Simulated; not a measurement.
A set of 12 reactions (redistribution), with CCSD(T)/CBS values in kJ/mol:

```tsv
reaction	ΔE
`C[Si](O)(F)S` + `[F][Ge]([F])([Cl])[Br]` → `C[Si](O)(S)Cl` + `[F][Ge]([F])([F])[Br]`	49.9
`[SiH3][Ge]([SiH3])([Cl])[Cl]` + `O[SiH2]F` → `F[SiH2][SiH3]` + `[OH][Ge]([SiH3])([Cl])[Cl]`	103.6
`[F][Ga]([Br])[SnH3]` + `C=CCO[SiH3]` → `[SiH3]O[CH2][SnH3]` + `C=[CH][Ga]([F])[Br]`	71.7
`C[Se][SiH2]N` + `FBF` → `C[Se]BF` + `N[SiH2]F`	-1.7
`N[SiH2]B(O)O` + `FB(F)[SiH3]` → `N[SiH2]B(F)F` + `OB(O)[SiH3]`	11.8
`C[Se][SiH2]N` + `[CH3][AlH][Br]` → `C[Se][AlH][Br]` + `C[SiH2]N`	-48.4
`C[Se][SiH2]N` + `F[CH2][GeH]([F])[SiH3]` → `N[SiH2][Se][SiH3]` + `[CH3][GeH]([F])[CH2]F`	-103.8
`NB(S)[SiH2]Br` + `CC[SiH3]` → `CB(N)S` + `[SiH3]C[SiH2]Br`	-68.2
`OC(O)[NH][SbH2]` + SiH₄ → `[SbH3]` + `OC(O)N[SiH3]`	-61.9
`C[Se][GeH2][Cl]` + `B[CH2][Zn][CH3]` → `B[CH2][GeH2][Cl]` + `[CH3][Zn][Se]C`	-18.8
`Cl[Si]1(Cl)CC1` + `[CH3][GeH]([Cl])[C]#N` → `C[Si]1(Cl)CC1` + `N#[C][GeH]([Cl])[Cl]`	26.3
`C[Se][SiH2]N` + `S=[CH][GeH3]` → `C[Se]C=S` + `N[SiH2][GeH3]`	47.4
```

Computed with an electronic-structure code on PBE0-D4/def2-TZVP structures; ΔE is electronic, products minus reactants. CCSD(T)/CBS adds triple-zeta CCSD(T) − MP2 to the extrapolated MP2 energy (def2 sets, frozen cores). This one scheme is used for every species. DFT in def2-TZVPP. B3LYP here is the variant with VWN-RPA as its local correlation; programs differ in this. Elements past krypton have def2 core potentials. For Br, Ga, Ge, Sb, Se, Sn outer-core shells are correlated without core-valence functions, which leaves a few kJ/mol of doubt a bond. Scalar relativity is left out up to krypton. One conformer a species, not always the lowest.

Problem. Give the mean, mean absolute and largest difference (level minus CCSD(T)/CBS, kJ/mol) for: r2SCAN-D4, PBE0-D4, B3LYP-D4, B2PLYP, PBE, r2SCAN, PBE0, HF/def2-TZVPP, MP2/def2-TZVPP, SCS-MP2/def2-TZVPP, CCSD(T)/def2-TZVPP, SCS-MP2/def2-QZVPP, MP2/CBS(def2), CCSD/CBS(def2). (Best estimate.)

Solution. The program gave:
```
             level  mean  mean absolute  largest
         r2SCAN-D4  -1.0            5.4    -21.5
           PBE0-D4   0.6            6.6    -16.6
          B3LYP-D4   1.2            5.2    -14.5
            B2PLYP  -0.5            3.6    -10.0
               PBE   0.5            9.4    -28.9
            r2SCAN  -1.2            5.3    -21.8
              PBE0  -0.1            6.7    -17.7
     HF/def2-TZVPP  -2.5            8.7    -21.5
    MP2/def2-TZVPP  -0.9            3.0      9.5
SCS-MP2/def2-TZVPP  -0.9            1.8      5.3
CCSD(T)/def2-TZVPP  -0.5            2.5      6.9
SCS-MP2/def2-QZVPP  -0.8            1.6     -3.1
     MP2/CBS(def2)  -0.4            2.9     -9.1
    CCSD/CBS(def2)  -0.2            1.8     -4.9
```

The largest T1 diagnostic in the set is 0.014, for `S=[CH][GeH3]` (customary mark 0.02).

CCSD(T)/CBS is a level of theory with its own doubt, and the functionals carry their triple-zeta basis error, so these figures describe this set and don't rank the functionals.

Wall times of runs on species here (4 to 13 atoms): PBE0-D4/def2-TZVPP single point (45 runs), 0.35 to 7.5 s each on 2 to 4 threads; B3LYP-D4/def2-TZVPP single point (45 runs), 0.5 to 12 s each on 2 to 4 threads; CCSD(T)/def2-QZVPP single point (4 runs), 8.5 to 46 s each on 2 threads, plus one NVIDIA H100 GPU for one of the runs; MP2/def2-QZVPP single point (39 runs), 3.1 to 40 s each on 2 to 4 threads, plus one NVIDIA H100 GPU for one of the runs; PBE0-D4/def2-TZVP vibrational analysis (37 runs), 3.5 s to 11 min each on 2 to 4 threads; CCSD(T)/def2-TZVPP single point (43 runs), 1 s to 6.8 min each on 2 to 4 threads, plus one NVIDIA H100 GPU for 2 of the runs. They ran on various AMD EPYC, Arm Neoverse and Intel Xeon processors (where recorded). Some hosts and some GPUs were shared, and the program was a development build.
